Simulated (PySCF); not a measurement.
Geometry:
```csv
atom,x (Å),y (Å),z (Å)
Ga1,-0.033,0.113,-0.634
S2,-0.041,-0.043,1.931
C3,1.274,1.118,2.347
C4,0.779,-1.621,2.216
H5,2.173,0.916,1.749
H6,1.502,1.070,3.421
H7,0.896,2.120,2.101
H8,1.695,-1.700,1.614
H9,1.008,-1.745,3.284
H10,0.075,-2.403,1.902
C11,1.931,-0.037,-1.019
C12,2.192,-0.352,-2.492
H13,2.384,-0.827,-0.393
H14,2.443,0.902,-0.743
H15,3.267,-0.440,-2.731
H16,1.719,-1.301,-2.795
H17,1.785,0.429,-3.156
C18,-0.838,1.942,-0.761
C19,-2.084,2.214,0.076
H20,-1.064,2.111,-1.830
H21,-0.048,2.677,-0.521
H22,-2.471,3.240,-0.055
H23,-2.906,1.526,-0.177
H24,-1.896,2.081,1.155
C25,-1.108,-1.539,-0.972
C26,-2.491,-1.597,-0.331
H27,-0.502,-2.410,-0.661
H28,-1.198,-1.643,-2.069
H29,-3.023,-2.542,-0.539
H30,-2.444,-1.492,0.767
H31,-3.138,-0.780,-0.689
```

Geometry: PBE0-D3(BJ)/def2-SVP; GIAO shifts from PySCF 2.14, gas phase, non-relativistic, averaged over equivalent atoms.

At PBE0/pcSseg-1 (pcSseg-2 on Ga) (328 basis functions):
| atoms | δ (ppm) |
| --- | --- |
| Ga1 | 489.2 |
| S2 | -91.1 |
| C3/C4 | 20.1 |
| C12/C19/C26 | 13.5 |
| C11/C18/C25 | 4.3 |
| H5/H6/H7/H8/H9/H10 | 1.99 |
| H15/H16/H17/H22/H23/H24/H29/H30/H31 | 1.13 |
| H13/H14/H20/H21/H27/H28 | 0.20 |

References, each an isolated molecule treated in the same way: 71Ga (σ = 1817.03 ppm) vs [Ga(H2O)6]3+; CS2 for 33S (σ = 495.66 ppm); 13C (σ = 184.41 ppm) and 1H (σ = 31.27 ppm) against TMS.

**Question.** What do these become at PBE/pcSseg-1 (pcSseg-2 on Ga)?

**Answer.** 
```json
{"atoms": "Ga1", "δ at PBE/pcSseg-1 (pcSseg-2 on Ga)": "494.8", "change": "+5.6"}
{"atoms": "S2", "δ at PBE/pcSseg-1 (pcSseg-2 on Ga)": "-60.2", "change": "+30.9"}
{"atoms": "C3/C4", "δ at PBE/pcSseg-1 (pcSseg-2 on Ga)": "21.1", "change": "+1.0"}
{"atoms": "C12/C19/C26", "δ at PBE/pcSseg-1 (pcSseg-2 on Ga)": "14.4", "change": "+0.9"}
{"atoms": "C11/C18/C25", "δ at PBE/pcSseg-1 (pcSseg-2 on Ga)": "7.3", "change": "+3.0"}
{"atoms": "H5/H6/H7/H8/H9/H10", "δ at PBE/pcSseg-1 (pcSseg-2 on Ga)": "2.02", "change": "+0.03"}
{"atoms": "H15/H16/H17/H22/H23/H24/H29/H30/H31", "δ at PBE/pcSseg-1 (pcSseg-2 on Ga)": "1.19", "change": "+0.06"}
{"atoms": "H13/H14/H20/H21/H27/H28", "δ at PBE/pcSseg-1 (pcSseg-2 on Ga)": "0.40", "change": "+0.20"}
```

Scale: 71Ga (1747.17 ppm) vs [Ga(H2O)6]3+; 33S (490.84 ppm) against CS2; 13C (180.03 ppm), 1H (31.20 ppm) against TMS (reference shieldings calculated alike).

The largest change is at S2 (sulfur bonded to 2 C, Ga). Cost: 328 basis functions. The order of the carbon signals is the same at both levels.

Relativistic effects, spin–orbit coupling among them, are left out; they matter for Ga and for the light atoms bonded to it.

Wall-clock times with 31 atoms in the input: PBE/pcSseg-1 Ga:pcSseg-2 NMR shielding, 60 s; PBE0/pcSseg-1 Ga:pcSseg-2 NMR shielding, 68 s. They ran on 2 threads of Intel Xeon 6975P-C. This isn't a like-for-like benchmark. The hosts were shared with other jobs, which can slow a run.
